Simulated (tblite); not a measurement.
Compound: C4H11B3NP.
Atom-mapped SMILES: `[CH:1]#[C:2][B:3]([NH:4][BH:5][PH2:6])[B:7]([CH3:8])[CH3:9]` (hydrogens: H10 on C1; H11 on N4; H12 on B5; H13, H14 on P6; H15, H16, H17 on C8; H18, H19, H20 on C9)

Computed with GFN2-xTB (tblite), gas phase: L-BFGS steps from a force-field or distance-geometry start until the largest atomic force falls under 0.01 eV/Å.

Step 39: E = -632.7495 eV
```
atom  x, y, z in Å  |  force x, y, z in eV/Å
C1     -0.2256    3.4948    0.1873   -0.034   0.002  -0.024
C2     -0.1481    2.3134   -0.0381    0.021  -0.032   0.017
B3      0.0458    0.8059   -0.1275    0.050  -0.039  -0.038
N4      1.4188    0.4010   -0.0278   -0.008   0.108   0.000
B5      1.9779   -0.8507    0.2545   -0.035   0.032  -0.060
P6      3.8648   -1.0129    0.4137    0.087  -0.044   0.043
B7     -1.2765   -0.2004   -0.2590   -0.119  -0.029  -0.039
C8     -1.6244   -1.0495   -1.5570    0.020   0.013   0.007
C9     -2.3492   -0.2796    0.9044    0.011  -0.002   0.020
H10    -0.3202    4.5255    0.3800   -0.013  -0.009  -0.048
H11     2.0806    1.1676   -0.1027   -0.011  -0.014   0.015
H12     1.2823   -1.7555    0.5010   -0.073  -0.089  -0.006
H13     4.2431   -0.4374   -0.7895   -0.067   0.001   0.037
H14     3.9924   -2.3081   -0.0488    0.015   0.000  -0.034
H15    -1.4767   -0.4868   -2.4783    0.035  -0.022   0.017
H16    -2.6400   -1.4472   -1.5738    0.077   0.045   0.032
H17    -0.9487   -1.9054   -1.6149    0.018   0.076   0.001
H18    -2.3528   -1.2729    1.3553    0.025   0.028  -0.019
H19    -2.1948    0.4425    1.7027   -0.025  -0.032   0.031
H20    -3.3538   -0.1334    0.5056    0.027   0.008   0.049
```

Step 40: E = -632.7518 eV
```
atom  x, y, z in Å  |  force x, y, z in eV/Å
C1     -0.2276    3.4958    0.1842   -0.032  -0.001  -0.024
C2     -0.1464    2.3128   -0.0319    0.003  -0.017  -0.003
B3      0.0462    0.8048   -0.1262    0.017   0.019  -0.018
N4      1.4182    0.4026   -0.0180    0.027   0.100  -0.042
B5      1.9758   -0.8496    0.2570   -0.008  -0.028  -0.051
P6      3.8637   -1.0149    0.4162    0.093  -0.059   0.014
B7     -1.2799   -0.1982   -0.2637   -0.052   0.008   0.002
C8     -1.6252   -1.0489   -1.5586    0.018   0.014   0.008
C9     -2.3466   -0.2789    0.9039    0.005  -0.004   0.024
H10    -0.3241    4.5283    0.3695   -0.009  -0.030  -0.045
H11     2.0847    1.1652   -0.0945   -0.044   0.008   0.031
H12     1.2801   -1.7561    0.4950   -0.078  -0.097   0.002
H13     4.2407   -0.4404   -0.7877   -0.067   0.027   0.043
H14     3.9907   -2.3066   -0.0571    0.005  -0.007  -0.011
H15    -1.4791   -0.4896   -2.4807    0.049   0.002  -0.016
H16    -2.6386   -1.4486   -1.5756    0.038   0.021   0.035
H17    -0.9461   -1.9015   -1.6117    0.026   0.051  -0.007
H18    -2.3467   -1.2733    1.3502    0.025   0.006  -0.003
H19    -2.1921    0.4404    1.7038    0.000  -0.018   0.045
H20    -3.3528   -0.1325    0.5130   -0.015   0.007   0.017
```

Step 41: E = -632.7534 eV
```
atom  x, y, z in Å  |  force x, y, z in eV/Å
C1     -0.2293    3.4956    0.1820   -0.030  -0.007  -0.026
C2     -0.1451    2.3117   -0.0284   -0.014   0.000  -0.018
B3      0.0467    0.8038   -0.1264   -0.003   0.047   0.001
N4      1.4187    0.4044   -0.0134    0.030   0.035  -0.064
B5      1.9742   -0.8497    0.2566    0.004  -0.058  -0.025
P6      3.8643   -1.0167    0.4189    0.056  -0.059  -0.002
B7     -1.2834   -0.1968   -0.2662    0.018   0.046   0.032
C8     -1.6251   -1.0478   -1.5594    0.017   0.021   0.011
C9     -2.3457   -0.2782    0.9044    0.001  -0.002   0.019
H10    -0.3268    4.5289    0.3625   -0.008  -0.034  -0.040
H11     2.0879    1.1641   -0.0904   -0.052   0.034   0.039
H12     1.2766   -1.7576    0.4911   -0.056  -0.069  -0.007
H13     4.2378   -0.4418   -0.7856   -0.058   0.045   0.039
H14     3.9899   -2.3051   -0.0625    0.004  -0.023   0.000
H15    -1.4790   -0.4908   -2.4822    0.052   0.014  -0.032
H16    -2.6368   -1.4489   -1.5764    0.007   0.000   0.028
H17    -0.9432   -1.8975   -1.6089    0.033   0.028  -0.012
H18    -2.3429   -1.2737    1.3473    0.023  -0.010   0.010
H19    -2.1911    0.4389    1.7060    0.015  -0.014   0.046
H20    -3.3528   -0.1319    0.5181   -0.040   0.006   0.004
```

Question: Estimate the geometry and energy of step 42. (The exact step hangs on the optimiser's Hessian estimate; all steps are aligned on step 41, rigid shifts and turns removed.)

Answer: E = -632.7550 eV, largest force 0.113 eV/Å
```
atom  x, y, z in Å  |  force x, y, z in eV/Å
C1     -0.2313    3.4943    0.1801   -0.026  -0.011  -0.027
C2     -0.1431    2.3099   -0.0251   -0.029   0.020  -0.032
B3      0.0475    0.8030   -0.1265   -0.025   0.051   0.014
N4      1.4193    0.4046   -0.0135    0.036  -0.035  -0.070
B5      1.9722   -0.8515    0.2540    0.011  -0.078   0.006
P6      3.8653   -1.0184    0.4215   -0.003  -0.045  -0.001
B7     -1.2869   -0.1942   -0.2670    0.074   0.068   0.052
C8     -1.6241   -1.0456   -1.5598    0.020   0.032   0.013
C9     -2.3461   -0.2774    0.9059   -0.006   0.002   0.011
H10    -0.3300    4.5279    0.3559   -0.008  -0.020  -0.033
H11     2.0900    1.1624   -0.0904   -0.049   0.050   0.042
H12     1.2719   -1.7605    0.4876   -0.020  -0.025  -0.024
H13     4.2348   -0.4414   -0.7822   -0.046   0.057   0.026
H14     3.9898   -2.3034   -0.0658    0.008  -0.051  -0.003
H15    -1.4764   -0.4903   -2.4831    0.047   0.020  -0.035
H16    -2.6341   -1.4488   -1.5774   -0.014  -0.015   0.018
H17    -0.9385   -1.8921   -1.6052    0.034   0.010  -0.015
H18    -2.3398   -1.2740    1.3452    0.018  -0.019   0.017
H19    -2.1912    0.4375    1.7095    0.023  -0.014   0.041
H20    -3.3544   -0.1312    0.5232   -0.046   0.002   0.000
```

The energy changes by -0.0016 eV. The first-order estimate −F·Δx gives -0.0021 eV and the mean of the old and new forces, exact on a quadratic surface, -0.0016 eV. The step makes an angle of 63° with the force vector and moves no atom by more than 0.008 Å.

The cost below is that of the whole relaxation. The run took 2.5 s wall on one thread of an Arm Neoverse N1, shared host with 64 logical CPUs at a one-minute load of 59.
